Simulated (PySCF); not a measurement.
In(F)2(OH)(OH2) (F2H3InO2), SMILES O.[In]([F])([OH])[F] (of its parts, which are bonded in the computed structure), neutral, multiplicity 1. Atoms are numbered in the order given.

```xyz
8

In     0.1418    -0.0842    -0.1553
F      0.6797     1.6498     0.6726
F      1.2097    -1.6308     0.3972
O     -1.0321    -0.0145    -1.7697
H     -0.9162    -0.8011    -2.3220
O     -1.4391     0.3784     1.4644
H     -2.3034     0.6262     1.1002
H     -0.9615     1.2185     1.6443
```

Coordinates come from a B3LYP-D3(BJ)/def2-SVP optimisation. The def2 effective core potentials stand for the cores of In; spin–orbit coupling is left out. Other conformers were not sampled.

Level of theory: PBE/def2-TZVP (PySCF).

Atomic charges (e):

| atom | Löwdin | Mulliken |
|---|---|---|
| In1 | 0.31 | 1.03 |
| F2 | ___ | -0.48 |
| F3 | ___ | -0.43 |
| O4 | ___ | -0.60 |
| H5 | 0.17 | 0.31 |
| O6 | -0.09 | -0.54 |
| H7 | ___ | 0.35 |
| H8 | ___ | 0.36 |

**Question.** Fill in the missing entries. (An estimate is asked for; the answer gives what the named calculation found.)

**Answer.** 
- F2, Löwdin: -0.26
- F3, Löwdin: -0.22
- O4, Löwdin: -0.29
- H7, Löwdin: 0.19
- H8, Löwdin: 0.20
